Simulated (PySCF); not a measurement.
Calculation: r2SCAN-D4/def2-TZVP run with PySCF.

```python
import json, numpy as np
from pyscf import gto, dft
from fastk import lowrank_exchange
atoms = """
F      2.199863     1.573774    -0.131640
Ga     1.271313     0.092805    -0.062332
F      2.348558    -1.286204    -0.093781
Si    -1.100214    -0.063107     0.054935
H     -1.575785    -0.798406    -1.141771
H     -1.456789    -0.815324     1.281981
H     -1.686946     1.296462     0.092607
"""
def scf(charge, spin, dm0=None):
    mol = gto.M(atom=atoms, basis='def2-tzvp', ecp={}, charge=charge, spin=spin, verbose=4, max_memory=5040)
    mf = dft.KS(mol, xc='r2scan').density_fit(auxbasis="def2-universal-jkfit")
    mf.disp = 'd4'
    mf.grids.level = 4
    mf.conv_tol = 1e-8
    mf.max_cycle = 60
    mf.kernel(dm0)
    if not mf.converged:
        mf = mf.newton().run(mf.mo_coeff, mf.mo_occ).undo_soscf()
    return mf
mf = scf(0, 0)
lowrank_exchange(mf)  # same exchange matrices as the stock routine, built faster for response steps
e, occ = np.ravel(mf.mo_energy), np.ravel(mf.mo_occ)
ev = 27.211386245988
occupied, empty = np.sort(e[occ > 0]) * ev, np.sort(e[occ == 0]) * ev
print("highest occupied levels (eV):", np.round(occupied[-6:], 3))
print("lowest empty levels (eV):", np.round(empty[:6], 3))
res = dict(converged=bool(mf.converged), energy=mf.e_tot, dispersion=float(mf.get_dispersion()) if mf.do_disp() else 0.0, nlc=bool(mf.do_nlc()), nao=mf.mol.nao, cycles=mf.cycles,
           occupied=occupied[-8:].tolist(), empty=empty[:8].tolist(), dipole=mf.dip_moment().tolist(), s2=float(mf.spin_square()[0]),
           mulliken=mf.mulliken_pop(verbose=3)[1].tolist(), meta_lowdin=mf.mulliken_meta(verbose=3)[1].tolist())
mf.grids = dft.gen_grid.Grids(mf.mol).set(level=2).build()  # coarser grid for the response steps
for singlet, n in ((True, 6), (False, 3)):
    td = mf.TDA(); td.singlet = singlet; td.nstates = n; td.conv_tol = 1e-4; td.kernel(); td.analyze(verbose=3)
    res["singlets" if singlet else "triplets"] = dict(e=(td.e * ev).tolist(), converged=np.ravel(td.converged).tolist(), f=td.oscillator_strength().tolist() if singlet else None)
dm = mf.make_rdm1()
res["vertical"] = []
for charge, spin in [(1, 1)]:
    ion = scf(charge, spin, np.array([dm / 2, dm / 2]) if dm.ndim == 2 else dm.sum(0))
    res["vertical"].append(dict(charge=charge, spin=spin, energy=ion.e_tot, converged=bool(ion.converged), s2=float(ion.spin_square()[0]), homo=float(np.ravel(ion.mo_energy)[np.ravel(ion.mo_occ) > 0].max() * ev)))
json.dump(res, open("result.json", "w"))
```

Output (fastk is a local helper that only speeds up exchange builds; the second block of atomic charges is the meta-Löwdin one):

```
nuclear repulsion = 354.26099821098
number of shells = 63
number of NR pGTOs = 279
number of NR cGTOs = 165
basis = def2-tzvp
ecp = {}

******** <class 'pyscf.df.df_jk.DFRKS'> ********
method = DFRKS
initial guess = minao
damping factor = 0
level_shift factor = 0
DIIS = <class 'pyscf.scf.diis.CDIIS'>
diis_start_cycle = 1
diis_space = 8
diis_damp = 0
SCF conv_tol = 1e-08
SCF conv_tol_grad = None
SCF max_cycles = 60
direct_scf = False
XC library pyscf.dft.libxc version 7.1.2
    S. Lehtola, C. Steigemann, M. J. T. Oliveira, and M. A. L. Marques,  SoftwareX 7, 1–5 (2018)
XC functionals = r2scan
    J. W. Furness, A. D. Kaplan, J. Ning, J. P. Perdew, and J. Sun,  J. Phys. Chem. Lett. 11, 8208–8215 (2020)
    J. W. Furness, A. D. Kaplan, J. Ning, J. P. Perdew, and J. Sun,  J. Phys. Chem. Lett. 11, 9248–9248 (2020)
    J. W. Furness, A. D. Kaplan, J. Ning, J. P. Perdew, and J. Sun,  J. Phys. Chem. Lett. 11, 8208–8215 (2020)
    J. W. Furness, A. D. Kaplan, J. Ning, J. P. Perdew, and J. Sun,  J. Phys. Chem. Lett. 11, 9248–9248 (2020)
radial grids:
    Treutler-Ahlrichs [JCP 102, 346 (1995); DOI:10.1063/1.469408] (M4) radial grids

becke partition: Becke, JCP 88, 2547 (1988); DOI:10.1063/1.454033
grids dens level: 4
symmetrized grids: False
small_rho_cutoff = 0
Initial guess from minao.
tot grids = 164096
Calc dispersion correction with DFTD4.
Parameters: xc=r2scan, atm=True
init E= -2415.33622236038
  HOMO = -0.314824745419649  LUMO = -0.0895517817576058  gap/eV = 6.12999
cycle= 1 E= -2415.70010683619  delta_E= -0.364  |g|= 1.26  |ddm|= 2.15
  HOMO = -0.155661282842623  LUMO = -0.0894442802999758  gap/eV = 1.80186
cycle= 2 E= -2414.2827301608  delta_E= 1.42  |g|= 3.19  |ddm|= 2.22
  HOMO = -0.294674300700607  LUMO = -0.0825934893625556  gap/eV = 5.77101
cycle= 3 E= -2415.88722745923  delta_E= -1.6  |g|= 0.386  |ddm|= 1.82
  HOMO = -0.293859205468086  LUMO = -0.0837887831959692  gap/eV = 5.71631
cycle= 4 E= -2415.90627303554  delta_E= -0.019  |g|= 0.152  |ddm|= 0.305
  HOMO = -0.299864194875832  LUMO = -0.0886047325387558  gap/eV = 5.74866
cycle= 5 E= -2415.90851615681  delta_E= -0.00224  |g|= 0.0279  |ddm|= 0.0642
  HOMO = -0.297949760630395  LUMO = -0.0862472467151325  gap/eV = 5.76072
cycle= 6 E= -2415.90868408077  delta_E= -0.000168  |g|= 0.00477  |ddm|= 0.0231
  HOMO = -0.298718478980221  LUMO = -0.086694056384728  gap/eV = 5.76948
cycle= 7 E= -2415.90868883956  delta_E= -4.76e-06  |g|= 0.00136  |ddm|= 0.0046
  HOMO = -0.298615643152451  LUMO = -0.0866024974900385  gap/eV = 5.76917
cycle= 8 E= -2415.90868929281  delta_E= -4.53e-07  |g|= 0.000234  |ddm|= 0.00129
  HOMO = -0.298619636019849  LUMO = -0.0866057511439961  gap/eV = 5.76919
cycle= 9 E= -2415.90868929315  delta_E= -3.44e-10  |g|= 0.000239  |ddm|= 0.000219
  HOMO = -0.298621445364464  LUMO = -0.0866074326865958  gap/eV = 5.76920
cycle= 10 E= -2415.90868930219  delta_E= -9.04e-09  |g|= 1.88e-05  |ddm|= 0.000116
  HOMO = -0.29861982581474  LUMO = -0.086607428983785  gap/eV = 5.76915
Extra cycle  E= -2415.9086893021  delta_E= 9.32e-11  |g|= 3.26e-05  |ddm|= 2.69e-05
converged SCF energy = -2415.9086893021
highest occupied levels (eV): [-9.82  -9.669 -9.639 -9.323 -9.104 -8.126]
lowest empty levels (eV): [-2.357 -1.505 -0.875  0.378  0.722  1.574]
Calc dispersion correction with DFTD4.
Parameters: xc=r2scan, atm=True
Dipole moment(X, Y, Z, Debye): -3.53679, -0.17402,  0.17822
 ** Mulliken atomic charges  **
charge of    0F =     -0.37231
charge of    1Ga =      0.75317
charge of    2F =     -0.37394
charge of    3Si =      0.00014
charge of    4H =     -0.00280
charge of    5H =     -0.00267
charge of    6H =     -0.00158
 ** Mulliken atomic charges  **
charge of    0F =     -0.48861
charge of    1Ga =      0.92668
charge of    2F =     -0.48960
charge of    3Si =      0.20153
charge of    4H =     -0.04921
charge of    5H =     -0.04929
charge of    6H =     -0.05150
tot grids = 64544

******** <class 'pyscf.tdscf.rks.TDA'> for <class 'pyscf.df.df_jk.DFRKS'> ********
nstates = 6 singlet
deg_eia_thresh = 1.000e-03
wfnsym = None
conv_tol = 0.0001
eigh lindep = 1e-12
eigh level_shift = 0
eigh max_cycle = 100

Excitation energies (eV)
[6.13793501 6.75106951 7.15109388 7.20239737 7.36226755 7.55146075]

** Singlet excitation energies and oscillator strengths **
Excited State   1:      6.13794 eV    202.00 nm  f=0.0557
Excited State   2:      6.75107 eV    183.65 nm  f=0.0000
Excited State   3:      7.15109 eV    173.38 nm  f=0.1385
Excited State   4:      7.20240 eV    172.14 nm  f=0.0328
Excited State   5:      7.36227 eV    168.40 nm  f=0.0033
Excited State   6:      7.55146 eV    164.19 nm  f=0.0270

******** <class 'pyscf.tdscf.rks.TDA'> for <class 'pyscf.df.df_jk.DFRKS'> ********
nstates = 3 triplet
deg_eia_thresh = 1.000e-03
wfnsym = None
conv_tol = 0.0001
eigh lindep = 1e-12
eigh level_shift = 0
eigh max_cycle = 100

Excitation energies (eV)
[5.02434096 5.92892373 6.43889758]

** Triplet excitation energies and oscillator strengths **
Excited State   1:      5.02434 eV    246.77 nm  f=0.0000
Excited State   2:      5.92892 eV    209.12 nm  f=0.0000
Excited State   3:      6.43890 eV    192.56 nm  f=0.0000

nuclear repulsion = 354.26099821098
number of shells = 63
number of NR pGTOs = 279
number of NR cGTOs = 165
basis = def2-tzvp
ecp = {}

******** <class 'pyscf.df.df_jk.DFUKS'> ********
method = DFUKS
initial guess = minao
damping factor = 0
level_shift factor = 0
DIIS = <class 'pyscf.scf.diis.CDIIS'>
diis_start_cycle = 1
diis_space = 8
diis_damp = 0
SCF conv_tol = 1e-08
SCF conv_tol_grad = None
SCF max_cycles = 60
direct_scf = False
number electrons alpha = 33  beta = 32
XC library pyscf.dft.libxc version 7.1.2
    S. Lehtola, C. Steigemann, M. J. T. Oliveira, and M. A. L. Marques,  SoftwareX 7, 1–5 (2018)
XC functionals = r2scan
    J. W. Furness, A. D. Kaplan, J. Ning, J. P. Perdew, and J. Sun,  J. Phys. Chem. Lett. 11, 8208–8215 (2020)
    J. W. Furness, A. D. Kaplan, J. Ning, J. P. Perdew, and J. Sun,  J. Phys. Chem. Lett. 11, 9248–9248 (2020)
    J. W. Furness, A. D. Kaplan, J. Ning, J. P. Perdew, and J. Sun,  J. Phys. Chem. Lett. 11, 8208–8215 (2020)
    J. W. Furness, A. D. Kaplan, J. Ning, J. P. Perdew, and J. Sun,  J. Phys. Chem. Lett. 11, 9248–9248 (2020)
radial grids:
    Treutler-Ahlrichs [JCP 102, 346 (1995); DOI:10.1063/1.469408] (M4) radial grids

becke partition: Becke, JCP 88, 2547 (1988); DOI:10.1063/1.454033
grids dens level: 4
symmetrized grids: False
small_rho_cutoff = 0
tot grids = 164096
Calc dispersion correction with DFTD4.
Parameters: xc=r2scan, atm=True
init E= -2415.90852265504
  alpha nocc = 33  HOMO = -0.298621400665765  LUMO = -0.0866064096326564
  beta  nocc = 32  HOMO = -0.334565667627628  LUMO = -0.298621400665764

WARN: HOMO -0.298621400665765 >= LUMO -0.298621400665764

cycle= 1 E= -2415.47330465624  delta_E= 0.435  |g|= 0.216  |ddm|= 0.555
  alpha nocc = 33  HOMO = -0.591315170329191  LUMO = -0.334157060252025
  beta  nocc = 32  HOMO = -0.584999606816393  LUMO = -0.56805137276626
  HOMO = -0.584999606816  LUMO = -0.568051372766  gap/eV = 0.46118
cycle= 2 E= -2415.46863901163  delta_E= 0.00467  |g|= 0.304  |ddm|= 0.425
  alpha nocc = 33  HOMO = -0.565502606448166  LUMO = -0.308656521600003
  beta  nocc = 32  HOMO = -0.556924614243244  LUMO = -0.526661706147077
  HOMO = -0.556924614243  LUMO = -0.526661706147  gap/eV = 0.82350
cycle= 3 E= -2415.49303820144  delta_E= -0.0244  |g|= 0.128  |ddm|= 0.228
  alpha nocc = 33  HOMO = -0.562631500730552  LUMO = -0.29767789472685
  beta  nocc = 32  HOMO = -0.564815836288977  LUMO = -0.518043009019011
  HOMO = -0.562631500731  LUMO = -0.518043009019  gap/eV = 1.21331
cycle= 4 E= -2415.50041541844  delta_E= -0.00738  |g|= 0.0576  |ddm|= 0.149
  alpha nocc = 33  HOMO = -0.560608497469534  LUMO = -0.296304063970622
  beta  nocc = 32  HOMO = -0.56008973385181  LUMO = -0.513686408630212
  HOMO = -0.560089733852  LUMO = -0.51368640863  gap/eV = 1.26270
cycle= 5 E= -2415.50143197231  delta_E= -0.00102  |g|= 0.0234  |ddm|= 0.0319
  alpha nocc = 33  HOMO = -0.560600057956357  LUMO = -0.296231446580054
  beta  nocc = 32  HOMO = -0.558837736348356  LUMO = -0.512859748745454
  HOMO = -0.558837736348  LUMO = -0.512859748745  gap/eV = 1.25112
cycle= 6 E= -2415.50147555418  delta_E= -4.36e-05  |g|= 0.0224  |ddm|= 0.0279
  alpha nocc = 33  HOMO = -0.560825606386248  LUMO = -0.296211168137872
  beta  nocc = 32  HOMO = -0.558503283008004  LUMO = -0.5124282194662
  HOMO = -0.558503283008  LUMO = -0.512428219466  gap/eV = 1.25377
cycle= 7 E= -2415.50167383342  delta_E= -0.000198  |g|= 0.00495  |ddm|= 0.0175
  alpha nocc = 33  HOMO = -0.561038819149008  LUMO = -0.296401422580458
  beta  nocc = 32  HOMO = -0.558535289441555  LUMO = -0.5121720568843
  HOMO = -0.558535289442  LUMO = -0.512172056884  gap/eV = 1.26161
cycle= 8 E= -2415.50168143813  delta_E= -7.6e-06  |g|= 0.00141  |ddm|= 0.00371
  alpha nocc = 33  HOMO = -0.561284902876282  LUMO = -0.296592035961975
  beta  nocc = 32  HOMO = -0.558770028989461  LUMO = -0.512186528955607
  HOMO = -0.558770028989  LUMO = -0.512186528956  gap/eV = 1.26760
cycle= 9 E= -2415.50168258943  delta_E= -1.15e-06  |g|= 0.000438  |ddm|= 0.00177
  alpha nocc = 33  HOMO = -0.561293728790902  LUMO = -0.296587672156448
  beta  nocc = 32  HOMO = -0.558743625582799  LUMO = -0.512159469828167
  HOMO = -0.558743625583  LUMO = -0.512159469828  gap/eV = 1.26762
cycle= 10 E= -2415.50168274115  delta_E= -1.52e-07  |g|= 0.000163  |ddm|= 0.000577
  alpha nocc = 33  HOMO = -0.561291594064254  LUMO = -0.296596770125243
  beta  nocc = 32  HOMO = -0.558736253265532  LUMO = -0.512148788581986
  HOMO = -0.558736253266  LUMO = -0.512148788582  gap/eV = 1.26771
cycle= 11 E= -2415.50168275381  delta_E= -1.27e-08  |g|= 5.02e-05  |ddm|= 0.000148
  alpha nocc = 33  HOMO = -0.561296353168301  LUMO = -0.296605013398984
  beta  nocc = 32  HOMO = -0.558733437370667  LUMO = -0.512153364401874
  HOMO = -0.558733437371  LUMO = -0.512153364402  gap/eV = 1.26751
cycle= 12 E= -2415.50168275536  delta_E= -1.55e-09  |g|= 2.46e-05  |ddm|= 8.51e-05
  alpha nocc = 33  HOMO = -0.561293883959804  LUMO = -0.296599959853338
  beta  nocc = 32  HOMO = -0.558739585164104  LUMO = -0.512151410502241
  HOMO = -0.558739585164  LUMO = -0.512151410502  gap/eV = 1.26773
Extra cycle  E= -2415.5016827534  delta_E= 1.96e-09  |g|= 7.46e-05  |ddm|= 7.91e-05
converged SCF energy = -2415.5016827534  <S^2> = 0.75602978  2S+1 = 2.0060207
```

Cost: around 11 core-minutes (rough).
